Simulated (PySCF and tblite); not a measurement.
Values are calculated unless marked as measured or tabulated.
PhCHF2, C₇H₆F₂, numbered as in [F:1][CH:2]([F:3])[c:4]1[cH:5][cH:6][cH:7][cH:8][cH:9]1.

Free energies: B3LYP-D3(BJ)/def2-SVPD (IEF-PCM, chloroform) on PBE0-D3(BJ)/def2-SVP structures plus GFN2-xTB thermal terms, symmetry and mirror images included. Conformers within 3 kcal/mol (GFN2-xTB free energy) were kept, 8 at most. GIAO shieldings: PBE0/pcSseg-1 (IEF-PCM, chloroform). Shifts are against TMS (¹H), TMS (¹³C), CFCl3 (¹⁹F) at the same level. Codes: tblite and PySCF.

Torsions listed: F1–C2–C4–C5.

| conformer | shape | symmetry | E(GFN2) kcal/mol | E(DFT) kcal/mol |
| --- | --- | --- | --- | --- |
| 1 | -61° | Cs | 0.00 | 0.00 |
| 2 | 30° | Cs | 0.35 | 0.83 |

Question: How much do the weights at 298.15 K and the averaged shift of F1/F3 depend on how the conformers are weighted?

Answer: 
| weighting | 1 (%) | 2 (%) | δ (ppm) | rms dipole (D) |
| --- | --- | --- | --- | --- |
| DFT energy with thermal terms, symmetry and mirror images (full scheme) | 75 | 25 | -122.1 | 2.88 |
| DFT energy with symmetry and mirror images | 80 | 20 | -120.9 | 2.88 |
| bare DFT energy | 80 | 20 | -120.9 | 2.88 |
| GFN2-xTB energy with symmetry and mirror images | 64 | 36 | -124.8 | 2.86 |
| GFN2-xTB free energy | 57 | 43 | -126.6 | 2.85 |
| leading conformer alone | 100 | 0 | -115.9 | 2.91 |
| equal weights | 50 | 50 | -128.3 | 2.84 |
| full scheme, search stopped after three starts | 0 | 100 | -140.7 | 2.78 |

The largest departure from the full scheme, 18.5 ppm, comes with: full scheme, search stopped after three starts.

Unscaled ¹⁹F shifts at such levels can be off by tens of ppm; differences between conformers or isomers are more reliable.

Run time: the calculation behind this (15 atoms in its input) needed 3.2 min of wall time on one thread of Arm Neoverse V2. The host was shared with other jobs.
